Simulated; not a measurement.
Ionisation ladder of carbon, from C to C5+. Each ion is in the ground configuration listed by NIST, and IE = E(next ion) - E(this ion), with E = 0 for the bare nucleus. Method: scalar-relativistic Kohn-Sham, PBE, spin-polarised, spherical densities, finite nucleus; open shells are filled with parallel spins first; Fermi nuclear charge, rms radius 2.4702 fm; computed with a radial shooting solver on a logarithmic mesh with Libxc functionals.

\begin{tabular}{lrrrrrrrrr}
species & configuration & E (hartree) & IE, Delta-SCF (eV) & -e(HOMO) (eV) & HOMO & <r> HOMO (bohr) & IE, NIST (eV) & kind & error (eV) \\ \hline
C & [He] 2s2 2p2 & -37.81029 & 11.672 & 6.095 & 2p up & 1.75 & 11.260 & exp. & +0.411 \\
C+ & [He] 2s2 2p1 & -37.38136 & 24.583 & 17.727 & 2p up & 1.49 & 24.383 & exp. & +0.200 \\
C2+ & [He] 2s2 & -36.47795 & 47.127 & 40.379 & 2s & 1.36 & 47.888 & exp. & -0.761 \\
C3+ & [He] 2s1 & -34.74607 & 64.952 & 57.714 & 2s up & 1.27 & 64.494 & exp. & +0.458 \\
C4+ & [He] & -32.35915 & 391.38 & 357.73 & 1s & 0.268 & 392.09 & theory & -0.7 \\
C5+ & 1s1 & -17.97634 & 489.16 & 452.05 & 1s up & 0.251 & 489.99 & theory & -0.8 \\
\end{tabular}

Reference values: NIST Atomic Spectra Database (exp. = measured, semi-emp. = semi-empirical, theory = theoretical value adopted there). The ionisation energy per charge of the ion left behind rises most, in proportion, at C4+ ([He]), from 16.238 to 78.275 eV. Against the entries that are not theoretical the mean signed error is +0.9 % and the largest +3.7 %. Open shells are spherical and high-spin; term and fine-structure splittings are not resolved.

Timing: 6 timed runs behind this took 0.03 to 3.1 s of wall time each (median 0.06 s), on one thread (processor not recorded).
